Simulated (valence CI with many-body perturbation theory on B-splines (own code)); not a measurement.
## Lr³²⁺: E2, M1 decay

Method: configuration interaction combined with many-body perturbation theory (CI+MBPT): three valence electrons over a frozen Dirac-Fock core [Xe] 4f14, radial functions for each j: 7 s, 7 p, 8 d, 6 f, 4 g, 1 h, with the one-electron correlation potential Σ1, the two-electron term Σ2, the three-electron term Σ3, Breit, model QED; selected CI, second order for the rest, scaled by the run's own slope (own B-spline code, finite nucleus).

No measured spectrum was set against this ion. As an estimate, large intervals hold to a few tenths of a per cent, small ones and those within an open d or f shell to about a per cent. The list stops below the first excitations out of the core.

Lines 1 to 50 of 53 in falling wavelength, among levels below 866940 cm⁻¹, chosen from the decays that carry over 1 % of a level's rate. Wavelengths and rates use the calculated energies. Electric multipoles are in the length gauge, E1 and E2 with the static RPA response of the core. S is in atomic units (e²a₀⁴ for E2 and M2, e²a₀⁶ for E3), for M1 in squared Bohr magnetons. Weak lines are less certain than strong ones. Lines between different terms over intervals too small for the method are left out, as are lines whose strength nearly cancels. The highest levels of a list are the least certain.

Levels are named by their leading jj configuration (3d3/2^4 stands for four electrons in 3d with j = 3/2), which in mixed levels can hold well under half, so a name can repeat and another be missing. Letters in brackets count levels of one name in rising energy.

```csv
λ vac (nm),Upper,Lower,Type,A (s⁻¹),S (a.u.)
416.8,(5d3/2^2 5d5/2) J=7/2,(5d3/2^2 5d5/2) J=5/2 [a],M1,1.55e+02,3.33e+00
411.1,(5d3/2^2 5d5/2) J=9/2,(5d3/2^2 5d5/2) J=5/2 [a],E2,1.09e-04,1.14e-03
194.0,(5d3/2^2 5d5/2) J=5/2 [b],(5d3/2^2 5d5/2) J=7/2,M1,1.43e+02,2.33e-01
157.6,(5d3/2^2 5d5/2) J=5/2 [b],(5d3/2^2 5d5/2) J=3/2,M1,6.03e+02,5.25e-01
132.4,(5d3/2^2 5d5/2) J=5/2 [b],(5d3/2^2 5d5/2) J=5/2 [a],M1,2.10e+02,1.09e-01
73.75,(5d5/2^3) J=3/2,(5d3/2 5d5/2^2) J=3/2 [b],M1,6.54e+03,3.89e-01
73.55,(5d3/2 5d5/2^2) J=3/2 [a],(5d3/2^2 5d5/2) J=5/2 [b],M1,5.42e+03,3.20e-01
69.40,(5d3/2 5d5/2^2) J=5/2 [a],(5d3/2^2 5d5/2) J=5/2 [b],M1,2.82e+04,2.10e+00
63.03,(5d5/2^3) J=5/2,(5d3/2 5d5/2^2) J=3/2 [b],M1,1.59e+04,8.88e-01
60.44,(5d3/2 5d5/2^2) J=5/2 [b],(5d3/2^2 5d5/2) J=5/2 [b],M1,3.35e+04,1.65e+00
60.11,(5d3/2 5d5/2^2) J=7/2 [b],(5d3/2^2 5d5/2) J=5/2 [b],M1,9.39e+03,6.05e-01
59.83,(5d3/2 5d5/2^2) J=7/2 [a],(5d3/2^2 5d5/2) J=7/2,M1,3.80e+04,2.41e+00
59.08,(5d5/2^3) J=9/2,(5d3/2 5d5/2^2) J=11/2,M1,8.39e+03,6.41e-01
58.53,(5d3/2^2 5d5/2) J=5/2 [a],(5d3/2^3) J=3/2,M1,1.14e+05,5.10e+00
55.99,(5d3/2 5d5/2^2) J=9/2,(5d3/2^2 5d5/2) J=9/2,M1,7.50e+04,4.88e+00
55.89,(5d3/2 5d5/2^2) J=9/2,(5d3/2^2 5d5/2) J=7/2,M1,4.36e+04,2.82e+00
55.51,(5d5/2^3) J=3/2,(5d3/2 5d5/2^2) J=5/2 [b],M1,9.14e+03,2.32e-01
54.66,(5d3/2^2 5d5/2) J=3/2,(5d3/2^3) J=3/2,M1,8.92e+04,2.16e+00
53.44,(5d3/2 5d5/2^2) J=3/2 [a],(5d3/2^2 5d5/2) J=1/2,M1,2.43e+04,5.49e-01
52.44,(5d5/2^3) J=9/2,(5d3/2 5d5/2^2) J=9/2,M1,9.33e+04,4.99e+00
52.32,(5d3/2 5d5/2^2) J=7/2 [a],(5d3/2^2 5d5/2) J=5/2 [a],M1,1.65e+05,6.99e+00
51.63,(5d3/2 5d5/2^2) J=1/2,(5d3/2^2 5d5/2) J=1/2,M1,1.43e+05,1.46e+00
51.33,(5d3/2^2 5d5/2) J=7/2,(5d3/2^3) J=3/2,E2,2.22e+02,5.64e-02
51.23,(5d3/2^2 5d5/2) J=1/2,(5d3/2^3) J=3/2,M1,3.33e+04,3.32e-01
51.23,(5d3/2^2 5d5/2) J=1/2,(5d3/2^3) J=3/2,E2,6.59e+02,4.15e-02
51.11,(5d3/2 5d5/2^2) J=5/2 [a],(5d3/2^2 5d5/2) J=7/2,M1,4.34e+03,1.29e-01
50.15,(5d3/2 5d5/2^2) J=3/2 [a],(5d3/2^2 5d5/2) J=3/2,M1,1.40e+05,2.62e+00
49.99,(5d3/2 5d5/2^2) J=11/2,(5d3/2^2 5d5/2) J=9/2,M1,4.69e+04,2.61e+00
49.63,(5d5/2^3) J=3/2,(5d3/2 5d5/2^2) J=5/2 [a],M1,7.79e+04,1.41e+00
49.43,(5d5/2^3) J=5/2,(5d3/2 5d5/2^2) J=7/2 [b],M1,2.71e+04,7.27e-01
49.39,(5d5/2^3) J=9/2,(5d3/2 5d5/2^2) J=7/2 [a],M1,1.32e+05,5.91e+00
49.24,(5d5/2^3) J=3/2,(5d3/2 5d5/2^2) J=1/2,M1,5.99e+04,1.06e+00
49.21,(5d5/2^3) J=5/2,(5d3/2 5d5/2^2) J=5/2 [b],M1,4.12e+04,1.09e+00
48.56,(5d3/2 5d5/2^2) J=1/2,(5d3/2^2 5d5/2) J=3/2,M1,9.10e+03,7.73e-02
48.18,(5d3/2 5d5/2^2) J=5/2 [a],(5d3/2^2 5d5/2) J=3/2,M1,8.14e+04,2.03e+00
47.70,(5d5/2^3) J=3/2,(5d3/2 5d5/2^2) J=3/2 [a],M1,9.20e+04,1.48e+00
47.61,(5d3/2 5d5/2^2) J=3/2 [b],(5d3/2^2 5d5/2) J=5/2 [b],M1,7.43e+04,1.19e+00
47.28,(5d3/2 5d5/2^2) J=3/2 [a],(5d3/2^2 5d5/2) J=5/2 [a],M1,6.04e+04,9.46e-01
46.08,(5d3/2 5d5/2^2) J=5/2 [b],(5d3/2^2 5d5/2) J=7/2,M1,3.66e+04,7.97e-01
45.96,(5d3/2 5d5/2^2) J=7/2 [b],(5d3/2^2 5d5/2) J=9/2,M1,2.02e+04,5.83e-01
45.89,(5d3/2 5d5/2^2) J=7/2 [b],(5d3/2^2 5d5/2) J=7/2,M1,2.56e+04,7.35e-01
45.53,(5d3/2 5d5/2^2) J=5/2 [a],(5d3/2^2 5d5/2) J=5/2 [a],M1,1.27e+04,2.67e-01
44.53,(5d5/2^3) J=5/2,(5d3/2 5d5/2^2) J=5/2 [a],M1,7.71e+04,1.52e+00
42.97,(5d5/2^3) J=5/2,(5d3/2 5d5/2^2) J=3/2 [a],M1,8.30e+04,1.47e+00
41.49,(5d3/2 5d5/2^2) J=5/2 [b],(5d3/2^2 5d5/2) J=5/2 [a],M1,3.70e+03,5.89e-02
41.34,(5d3/2 5d5/2^2) J=7/2 [b],(5d3/2^2 5d5/2) J=5/2 [a],M1,3.62e+03,7.58e-02
40.59,(5d3/2^2 5d5/2) J=5/2 [b],(5d3/2^3) J=3/2,M1,9.36e+03,1.39e-01
40.59,(5d3/2^2 5d5/2) J=5/2 [b],(5d3/2^3) J=3/2,E2,3.81e+02,2.25e-02
39.52,(5d5/2^3) J=5/2,(5d3/2 5d5/2^2) J=7/2 [a],M1,4.44e+04,6.09e-01
38.29,(5d3/2 5d5/2^2) J=3/2 [b],(5d3/2^2 5d5/2) J=1/2,M1,1.83e+03,1.52e-02
```

Cost: the run behind this needed 49 s on one thread of Intel Xeon at 2.3 GHz. The host was shared with other jobs.
